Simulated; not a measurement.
Input:

Input:
```yaml
crystal:
  periodic: [false, false, false]
  atoms:
    - {symbol: Sb, position_ang: [0.21348782, 0.15155298, -0.00564657]}
    - {symbol: F, position_ang: [-1.38497171, -0.98317830, 0.03663131]}
    - {symbol: F, position_ang: [-1.11370954, 1.75804384, 0.09439721]}
    - {symbol: F, position_ang: [1.28891696, -1.63366576, -0.09903129]}
basis:
  gaussian:
    orbitals: def2-TZVPD
hamiltonian:
  xc: {name: wB97X}
```

Predict the final energy.

-539.93893 Eh (wB97X/def2-TZVPD). The basis has 176 functions, with an effective core potential on Sb. The geometry given is planar, T-shaped SbF3 (C2v), not the molecule's pyramidal ground-state structure.
